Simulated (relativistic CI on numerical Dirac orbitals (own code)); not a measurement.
**Electric-dipole lines of Sg XXV**

Computed by Dirac-Coulomb-Breit CI, orbitals from a KLI potential per configuration, a model potential for QED, unscaled Slater integrals (own radial code, finite nucleus).

CI space (outside the closed core [Xe] 4f14): 5d10 5f2 6s2, 5d10 5f3 6s, 5d10 5f2 6s 6p, 5d10 5f 6s2 6p, 5d10 5f2 6s 6d, 5d10 5f 6s2 5g, 5d10 5f 6s 6p2, 5d9 5f3 6s2, 5d10 5f3 6d, 5d10 5f2 6s 6f, 5d10 5f 6s2 6d, 5d10 5f3 5g, 5d10 6s2 6p 6d, 5d10 6s2 5g 6p, 5d10 5f2 6p 6d, 5d10 5f2 6s 5g, 5d10 5f2 5g 6p, 5d10 5f 6s2 7s, 5d10 5f2 6s 7s, 5d10 5f 6s 6p 6f, 5d10 5f 6s 6d2, 5d10 5f3 6g, 5d10 6s2 6p 6g, 5d10 5f4, 5d9 5f5. Double excitations out of closed p, d and f shells are left out; levels of such configurations are missing from the list, as are those of other unlisted configurations, and high levels can miss mixing partners.

| λ vac (nm) | Lower | Upper | A (s⁻¹) | log gf | S velocity/length |
| --- | --- | --- | --- | --- | --- |
| 8.1125 | 5d10 5f2 6s2 3H_4 [1] | 5d10 5f 6s2 6d 3G°_3 [390] | 3.34e+11 | 0.36 | 0.80 |
| 8.1298 | 5d10 5f2 6s2 3H_4 [1] | 5d10 5f 6s2 6d 3H°_4 [389] | 8.92e+10 | -0.10 | 0.80 |
| 8.1724 | 5d10 5f3 6s 5I°_4 [3] | 5d10 5f2 6s 6d 5H_3 [394] | 2.88e+11 | 0.31 | 0.88 |
| 8.2091 | 5d10 5f2 6s2 3F_2 [2] | 5d10 5f 6s2 6d 3F°_2 [391] | 2.22e+11 | 0.05 | 0.80 |
| 8.2198 | 5d10 5f3 6s 5I°_5 [4] | 5d10 5f2 6s 6d 5I_5 [396] | 1.87e+11 | 0.32 | 0.89 |
| 8.2399 | 5d10 5f3 6s 5I°_4 [3] | 5d10 5f2 6s 6d 5I_4 [392] | 1.96e+11 | 0.25 | 0.88 |
| 12.613 | 5d10 5f2 6s2 3H_4 [1] | 5d10 5f2 6s 6p 3G°_3 [302] | 6.44e+10 | 0.03 | 0.62 |
| 12.827 | 5d10 5f2 6s2 1I_6 [31] | 5d10 5f2 6s 6p 1H°_5 [351] | 2.26e+11 | 0.79 | 0.61 |
| 12.833 | 5d10 5f2 6s2 3H_5 [5] | 5d10 5f2 6s 6p 3G°_4 [322] | 9.99e+10 | 0.35 | 0.61 |
| 12.848 | 5d10 5f2 6s2 3F_2 [2] | 5d10 5f2 6s 6p 3G°_3 [302] | 5.21e+10 | -0.04 | 0.62 |
| 12.869 | 5d10 5f2 6s2 3H_4 [1] | 5d10 5f2 6s 6p 3G°_3 [290] | 5.44e+10 | -0.02 | 0.60 |
| 12.873 | 5d10 5f2 6s2 3H_6 [14] | 5d10 5f2 6s 6p 3G°_5 [337] | 2.04e+11 | 0.75 | 0.61 |
| 12.931 | 5d10 5f2 6s2 3P_2 [16] | 5d10 5f2 6s 6p 1D°_2 [338] | 2.15e+11 | 0.43 | 0.61 |
| 12.953 | 5d10 5f2 6s2 3F_3 [8] | 5d10 5f2 6s 6p 3F°_3 [324] | 1.69e+11 | 0.47 | 0.61 |
| 12.957 | 5d10 5f2 6s2 3F_2 [2] | 5d10 5f2 6s 6p 3F°_2 [298] | 1.46e+11 | 0.26 | 0.61 |
| 12.975 | 5d10 5f2 6s2 3F_4 [29] | 5d10 5f2 6s 6p 3F°_4 [349] | 2.00e+11 | 0.66 | 0.61 |
| 12.978 | 5d10 5f2 6s2 3F_3 [8] | 5d10 5f2 6s 6p 3G°_4 [322] | 7.19e+10 | 0.21 | 0.61 |
| 12.986 | 5d10 5f2 6s2 1I_6 [31] | 5d10 5f2 6s 6p 1K°_7 [350] | 2.31e+11 | 0.94 | 0.61 |
| 12.994 | 5d10 5f2 6s2 3F_3 [8] | 5d10 5f2 6s 6p 3G°_4 [321] | 7.34e+10 | 0.22 | 0.61 |
| 12.999 | 5d10 5f2 6s2 3H_6 [14] | 5d10 5f2 6s 6p 3I°_7 [333] | 2.31e+11 | 0.94 | 0.61 |
| 13.006 | 5d10 5f2 6s2 3F_2 [2] | 5d10 5f2 6s 6p 3G°_3 [296] | 9.73e+10 | 0.24 | 0.61 |
| 13.011 | 5d10 5f2 6s2 3P_2 [16] | 5d10 5f2 6s 6p 1F°_3 [335] | 1.56e+11 | 0.44 | 0.61 |
| 13.024 | 5d10 5f2 6s2 3F_2 [2] | 5d10 5f2 6s 6p 3D°_1 [293] | 9.03e+10 | -0.16 | 0.60 |
| 13.026 | 5d10 5f2 6s2 3H_4 [1] | 5d10 5f2 6s 6p 3I°_5 [284] | 1.41e+11 | 0.60 | 0.61 |
| 13.029 | 5d10 5f2 6s2 3H_5 [5] | 5d10 5f2 6s 6p 3I°_6 [311] | 2.09e+11 | 0.84 | 0.61 |
| 13.038 | 5d10 5f2 6s2 1G_4 [7] | 5d10 5f2 6s 6p 3G°_5 [319] | 8.87e+10 | 0.40 | 0.61 |
| 13.043 | 5d10 5f2 6s2 1G_4 [7] | 5d10 5f2 6s 6p 3D°_3 [317] | 8.05e+10 | 0.16 | 0.60 |
| 13.047 | 5d10 5f2 6s2 3H_4 [1] | 5d10 5f2 6s 6p 3I°_5 [283] | 8.66e+10 | 0.39 | 0.61 |
| 13.047 | 5d10 5f2 6s2 3H_4 [1] | 5d10 5f2 6s 6p 5G°_4 [282] | 3.53e+10 | -0.09 | 0.60 |
| 13.048 | 5d10 5f2 6s2 1G_4 [7] | 5d10 5f2 6s 6p 1G°_4 [316] | 1.58e+11 | 0.56 | 0.60 |
| 13.082 | 5d10 5f2 6s2 3F_4 [29] | 5d10 5f2 6s 6p 3G°_5 [345] | 2.11e+11 | 0.78 | 0.61 |
| 13.103 | 5d10 5f2 6s2 3H_6 [14] | 5d10 5f2 6s 6p 3H°_6 [329] | 1.62e+11 | 0.73 | 0.60 |
| 13.105 | 5d10 5f2 6s2 3H_5 [5] | 5d10 5f2 6s 6p 3H°_5 [310] | 1.33e+11 | 0.58 | 0.60 |
| 13.105 | 5d10 5f2 6s2 1G_4 [7] | 5d10 5f2 6s 6p 3G°_5 [314] | 1.12e+11 | 0.50 | 0.61 |
| 13.114 | 5d10 5f2 6s2 3H_5 [5] | 5d10 5f2 6s 6p 3G°_4 [308] | 8.73e+10 | 0.31 | 0.60 |
| 13.130 | 5d10 5f2 6s2 3H_4 [1] | 5d10 5f2 6s 6p 3G°_3 [278] | 1.05e+11 | 0.28 | 0.60 |
| 13.156 | 5d10 5f2 6s2 3F_3 [8] | 5d10 5f2 6s 6p 3D°_2 [312] | 1.27e+11 | 0.22 | 0.60 |
| 13.163 | 5d10 5f2 6s2 3F_2 [2] | 5d10 5f2 6s 6p 5S°_2 [289] | 5.15e+10 | -0.17 | 0.60 |
| 13.184 | 5d10 5f2 6s2 3H_4 [1] | 5d10 5f2 6s 6p 3H°_4 [274] | 1.30e+11 | 0.49 | 0.60 |
| 13.220 | 5d10 5f2 6s2 1I_6 [31] | 5d10 5f2 6s 6p 3H°_6 [343] | 2.22e+11 | 0.88 | 0.60 |
| 13.245 | 5d10 5f2 6s2 1G_4 [7] | 5d10 5f2 6s 6p 3D°_3 [309] | 6.17e+10 | 0.06 | 0.60 |
| 13.295 | 5d10 5f2 6s2 3H_5 [5] | 5d10 5f2 6s 6p 3H°_5 [303] | 5.54e+10 | 0.21 | 0.60 |
| 13.322 | 5d10 5f2 6s2 3F_2 [2] | 5d10 5f2 6s 6p 3D°_1 [281] | 1.03e+11 | -0.08 | 0.60 |
| 13.386 | 5d10 5f2 6s2 3F_2 [2] | 5d10 5f2 6s 6p 3G°_3 [278] | 4.16e+10 | -0.11 | 0.60 |
| 13.510 | 5d10 5f2 6s2 3H_4 [1] | 5d10 5f2 6s 6p 3F°_4 [271] | 3.44e+10 | -0.07 | 0.59 |

Terms are leading LS components. Brackets give the number of a level in order of energy, since labels repeat. The list gives strong lines, with weight on those to low levels, among the lowest 400 of 7206 levels, so that lines to higher ones, which can be the strongest, are missing. Levels whose partners in the same complex of configurations lie outside the list can be far off, and so can their lines. Rates are taken at the computed energies, electric ones in the length gauge. A velocity-to-length ratio far from 1 marks an uncertain rate.

At this charge transitions that keep the count of f electrons are usually good to a few per cent. Terms inside the open d or f shell come out 10 to 20 % too wide with unscaled integrals. Levels that differ in their count of f electrons can be misplaced by several ten thousand cm⁻¹, since the correlation energy of f electrons is missing or only estimated; rates across such gaps can be off by orders of magnitude.

LS names give the leading component of a level, which can be under half, so a name can repeat, a term be missing and a line seem to break the LS rules.

Time and hardware: the calculation behind this took 8.3 s on one thread of AMD EPYC 9R45 (Zen 5). The host was shared with other jobs.
